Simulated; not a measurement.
The numbers below are computed, except where a source is named.
Task: Species: At2+. Configuration: [Hg] 6p2 6f1 (not the ground configuration). Level of theory: scalar-relativistic Kohn-Sham, r2SCAN, spin-polarised, spherical densities, finite nucleus; open shells are filled with parallel spins first (spin-orbit coupling, left out, can overturn this in heavy ions); meta-GGA in the generalised Kohn-Sham scheme; Fermi nuclear charge, rms radius 5.5391 fm (a radial shooting solver on a logarithmic mesh with Libxc functionals). Some entries of the table are withheld. Estimate them.

orbital  occ.  eigenvalue (eV)  r(max) (bohr)
1s up       1        -95998.15       0.009301
1s down     1        -95998.07       0.009301
2s up       1        -17457.45        0.05431
2s down     1        -17457.44        0.05431
2p up       3        -14853.24        0.04555
2p down     3        -14853.20        0.04555
3s up       1        -4291.828         0.1531
3s down     1        -4291.798         0.1532
3p up       3        -3549.970         0.1540
3p down     3        -3549.931         0.1540
3d up       5        -2825.225         0.1258
3d down     5        -2825.187         0.1258
4s up       1        -1038.237         0.3434
4s down     1        -1038.167         0.3434
4p up       3        -794.2890         0.3633
4p down     3        -794.2188         0.3633
4d up       5        -520.9343         0.3683
4d down     5        -520.8538         0.3683
4f up       7        -222.4409         0.3284
4f down     7        -222.3467         0.3284
5s up       1        -215.5411         0.7371
5s down     1        -215.3178         0.7372
5p up       3        -145.2543         0.8194
5p down     3        -145.0914         0.8198
5d up       5              (1)         0.9628
5d down     5              (2)         0.9623
6s up       1         -44.4040          1.695
6s down     1         -41.9843          1.669
6p up       2         -29.2669          2.033
6p down     0         -26.2444          2.012
6f up       1          -5.1818          7.677

Result: 
(1) 5d up eigenvalue (eV): -66.1942
(2) 5d down eigenvalue (eV): -65.8391

Time and hardware: the calculation behind this took 0.45 s of wall time on one thread (processor not recorded).
